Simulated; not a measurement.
A nudged elastic band was laid between two geometries of GeH4Se (6 atoms, charge 0, multiplicity 1).

Theory: RKS PBE-D4/def2-SVP.

```json
{"movable images": "5", "climbing image": "yes", "spring": "5.0 eV/Å²", "optimiser": "quadratic models (default)", "start path": "through a guess of the saddle point", "force threshold": "0.05 eV/Å", "iteration limit": "60", "end points": "relaxed"}
```

Initial state:

```xyz
6
Properties=species:S:1:pos:R:3
Ge 1.286 0.694 0.300
H -0.810 -0.733 -1.704
Se -1.029 -0.473 -0.253
H 0.685 0.651 1.803
H 1.731 -0.858 0.441
H -1.863 0.718 -0.587
```

Final state:

```xyz
6
Properties=species:S:1:pos:R:3
Ge 0.600 -0.027 0.012
H 0.871 0.319 -1.476
Se -1.637 -0.777 0.311
H 0.895 1.211 0.900
H 1.474 -1.225 0.454
H -2.203 0.498 -0.200
```

Q: Which bonds break or form, and what moves?

A: Bonds broken: H2–Se3. Bonds formed: Ge1–H2.

Q: Give the energies along the band, and the barrier.

A: The run converged. The highest image is number 3 of 0 to 6, 0.35 eV above the first end and 1.76 eV above the last; the last end lies 1.41 eV below the first. A vibrational analysis at the climbing image gives one clearly imaginary mode, 419i cm⁻¹: a first-order saddle point. The orbitals stay closed-shell, which can raise the energy where a bond breaks towards radicals; this wasn't checked here.

```json
{"image": "0", "path coordinate (Å)": "0.00", "energy (eV)": "0.00", "H2–Se3 (Å)": "1.49", "Ge1–H2 (Å)": "3.23"}
{"image": "1", "path coordinate (Å)": "0.62", "energy (eV)": "0.05", "H2–Se3 (Å)": "1.48", "Ge1–H2 (Å)": "3.03"}
{"image": "2", "path coordinate (Å)": "1.24", "energy (eV)": "0.30", "H2–Se3 (Å)": "1.50", "Ge1–H2 (Å)": "2.39"}
{"image": "3", "path coordinate (Å)": "1.87", "energy (eV)": "0.35", "H2–Se3 (Å)": "1.77", "Ge1–H2 (Å)": "1.72"}
{"image": "4", "path coordinate (Å)": "2.39", "energy (eV)": "-0.13", "H2–Se3 (Å)": "2.28", "Ge1–H2 (Å)": "1.54"}
{"image": "5", "path coordinate (Å)": "2.91", "energy (eV)": "-1.15", "H2–Se3 (Å)": "2.82", "Ge1–H2 (Å)": "1.53"}
{"image": "6", "path coordinate (Å)": "3.43", "energy (eV)": "-1.41", "H2–Se3 (Å)": "3.27", "Ge1–H2 (Å)": "1.55"}
```

Q: What is the geometry of the highest image?

A: 
```xyz
6
Properties=species:S:1:pos:R:3
Ge 1.121 0.319 0.050
H -0.024 0.057 -1.204
Se -1.347 -0.819 -0.424
H 0.646 1.027 1.376
H 1.621 -1.088 0.560
H -2.017 0.504 -0.359
```

Q: What are the harmonic wavenumbers there?

A: 419i, 179, 232, 438, 524, 609, 891, 938, 1362, 1943, 1977, 2367 cm⁻¹.

Run time: 37 s on 2 threads of Intel(R) Xeon(R) Platinum 8488C (Sapphire Rapids), with other jobs on the host, peak memory 0.14 GiB.
